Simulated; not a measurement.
Question: Coherent X-ray form factor from a spherical all-electron density. All-electron calculation, scalar-relativistic Kohn-Sham, BP86, spin-polarised, spherical densities, finite nucleus; Fermi nuclear charge, rms radius of each element as measured or else 0.836 A^(1/3) + 0.57 fm. Program: a radial shooting solver on a logarithmic mesh with Libxc functionals.

sin(theta)/lambda (1/angstrom)  f0 (electrons)
0.05                                    83.977
0.1                                     81.192
0.15                                    77.321
0.2                                     73.070
0.25                                    68.912
0.3                                     65.051
0.4                                     58.250
0.5                                     52.382
0.6                                     47.262
0.8                                     39.041
1                                       32.844
1.25                                    26.770
1.5                                     22.062
2                                       16.288

The species is in the configuration that NIST lists as its ground one. Which atom or ion scatters so?

Answer: The francium ion Fr2+, [Hg] 6p5. Extrapolating in s^2 from the first two rows gives f0(0) = 84.9, near the electron count 85; among species with that count, the fall with angle is slower the higher Z, and the table is that of Z = 87; from so few rows the species is fixed only to a neighbour or two.

Timing: the calculation behind this needed 0.22 s of wall time on one thread (processor not recorded).
